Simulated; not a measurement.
Coupled-cluster diagnostics for [MoO4]2- (MoO₄²⁻).

Geometry of the singlet (PBE-D4/def2-SVPD):

```csv
atom,x (Å),y (Å),z (Å)
Mo1,0.000,0.000,0.000
O2,-0.606,-0.832,1.470
O3,0.288,1.733,0.368
O4,-1.218,-0.139,-1.311
O5,1.537,-0.762,-0.528
```

In the def2 sets Mo takes a core potential; there is no spin–orbit coupling. Correlated methods freeze 4 core orbitals; core or outer-core shells of Mo are correlated, in sets that lack core-valence functions. A multiply charged anion in the gas phase is held together partly by the finite basis.

**Question.** Estimate the CCSD(T) correlation energy, the shares of MP2 and (T), T1 and the reference's ⟨S²⟩ for: charge -2, singlet, own geometry in def2-TZVPD; and the rough time on 4 threads of Arm Neoverse V1 on a shared host.

**Answer.** 
```tsv
state	basis	correlation (eV)	MP2 share (%)	(T) share (%)	T1	⟨S²⟩ (pure)	wall time
charge -2, singlet, own geometry	def2-TZVPD	-41.945	101.5	6.3	0.026	0.00 (0.00)	2.8 min
```
Customary marks for T1 are 0.02 (closed shells), 0.045 (open shells) and about 0.05 (3d metals). T1 exceeds 0.02 in 1 of 1 rows and 0.045 in 0; the higher it lies, the less the single-reference result can be trusted.
